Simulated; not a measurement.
Born–Oppenheimer molecular dynamics of H8SeSiSn (11 atoms, charge 0, multiplicity 1). It starts at the highest image of a converged band. Of that band: Neighbouring images differ by up to 1.7 eV, so the band resolves the path poorly. A vibrational analysis at the climbing image gives one clearly imaginary mode, 1015i cm⁻¹: a first-order saddle point.

These are results of RKS PBE-D4/def2-SVP, not measurements.

| Item | Value |
| --- | --- |
| ensemble | NVE (velocity Verlet) |
| time step | 0.5 fs |
| steps asked | 200 |
| starting velocities drawn for | 100 K |
| seed | 3466 |

First frame:

```xyz
11
Properties=species:S:1:pos:R:3
Sn -1.306 -0.691 0.092
Si 0.882 1.016 -0.908
H -1.221 -2.086 -0.915
H -2.273 -0.866 1.520
H -2.037 0.660 -0.762
H 0.938 -0.353 0.323
Se 1.038 -1.559 1.698
H 0.382 2.327 -0.356
H 0.384 0.863 -2.324
H 2.392 1.077 -0.956
H 0.821 -0.388 2.587
```

Task: How far do the bonds stretch over the last three quarters of this one trajectory? (Pairs bonded in most of those frames.)

Result: 
```csv
bond,mean (Å),spread (Å),shortest,longest
Sn1–Si2,2.602,0.191,2.38,2.93
Sn1–H3,1.735,0.023,1.70,1.78
Sn1–H4,1.737,0.028,1.69,1.78
Sn1–H5,1.750,0.031,1.69,1.81
Si2–H8,1.511,0.007,1.50,1.52
Si2–H9,1.510,0.011,1.49,1.53
Si2–H10,1.511,0.008,1.50,1.53
H6–Se7,1.510,0.065,1.41,1.61
Se7–H11,1.484,0.010,1.47,1.50
```

Mean temperature of the second half: 994 K. The conserved energy stayed within 0.068 meV per atom of its start (net change -0.061 meV per atom), so the integration is sound. The system heated up, since it started high on the potential surface and ran downhill. A run of 0.1 ps of so small a system gives no equilibrium averages. The orbitals stay closed-shell, which can raise the energy where a bond breaks towards radicals; this wasn't checked here.

The run took 7.8 min on 2 threads of Arm Neoverse V1 (shared host), peak memory 0.16 GiB.
